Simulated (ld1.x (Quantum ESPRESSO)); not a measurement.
# LDA (PZ) TM dataset for Ho (Z = 67), scalar-relativistic all-electron reference.

ld1.x (Quantum ESPRESSO) 7.5 input, shortened:

```
&input
   title='Ho', zed=67., rel=1, dft='PZ', iswitch=3,
   config='[Xe] 4f10 5d1 6s1.75 6p0.25'
 /
 &inputp
   pseudotype=2, tm=.true., lloc=-1, rcloc=2.10,
   nlcc=.true., new_core_ps=.true., rcore=1.10
 /
3
5S  1  0   2.00   0.00  2.25  2.25  0.0
5P  2  1   6.00   0.00  2.40  2.40  0.0
5D  3  2   1.00   0.00  3.20  3.20  0.0
 &test
   configts(1)='5s2 5p6 5d1 6s1.75 6p0.25'
 /
```

Occupied shells without a wave of their own: 6p, 6s. They enter only through the test configuration that unscreens the potential, and ld1.x also counts them in the model core charge.

Estimate the cutoffs (Ry, on a coarse ladder) from which the occupation-weighted sum of valence levels, in a spherical-Bessel basis at the reference potential, stays within 10 and 1 mRy of its value at 400 Ry.

18 Ry and 35 Ry.

What does a ghost test show?

No extra level below or beside the all-electron valence levels (s, p, d, f tested).

Tests: 5s2 5p6 5d1 6s2 6p0; 5s2 5p6 5d1 6s1 6p0; 5s2 5p6 5d1 6s0 6p0; 5s2 5p6 5d0 6s2 6p0; 5s1 5p6 5d1 6s2 6p0; 5s2 5p6 5d1 6s1 6p1; 5s2 5p6 5d1 6s0 6p1. Which has the largest error in its energy relative to the reference configuration, and how large is it?

5s1 5p6 5d1 6s2 6p0, with -767 meV (all-electron minus pseudo) on +59.60 eV.

ld1.x takes every shell without a wave as core, so the model core holds the 6p, 6s electrons as well and exchange and correlation see them twice. This cancels in the reference configuration, but the file is broken for other ones, and its errors say nothing about a proper core correction.

Time and hardware: the calculation behind this took 2.8 s (wall time) on one thread (processor not recorded).
